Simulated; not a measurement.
Nb32+, configuration 1s1.5 2s2 2p5 3s0.5 (fractional occupations, a model configuration). All-electron calculation, non-relativistic Kohn-Sham, PBEsol, spin-unpolarised, spherical densities, point nucleus; relativity is left out, which matters for an element this heavy. Program: a radial shooting solver on a logarithmic mesh with Libxc functionals.

Radial electron density D(r) = 4 pi r^2 rho(r):

```
   r/bohr * D(r) (the largest magnitude, 49.8, reaches the edge; | marks zero)
 0.003154 |   *
 0.004009 |     *
 0.005056 |        *
 0.006428 |            *
 0.008106 |                *
  0.01031 |                       *
   0.0131 |                             *
  0.01652 |                                    *
    0.021 |                                        *
  0.02649 |                                          *
  0.03367 |                                        *
  0.04246 |                                     *
  0.05398 |                                   *
  0.06808 |                                       *
  0.08654 |                                                *
     0.11 |                                                      *
   0.1387 |                                                 *
   0.1764 |                                 *
   0.2224 |                *
   0.2828 |     *
   0.3566 |  *
   0.4533 |*
   0.5717 *
   0.7268 *
   0.9239 *
```

D(r) has 2 maxima, at r = 0.0263, 0.114 bohr, and minima at 0.0523 bohr, inside which lie 1.55 electrons.

Run time: the calculation behind this took 0.04 s of wall time on one thread (processor not recorded).
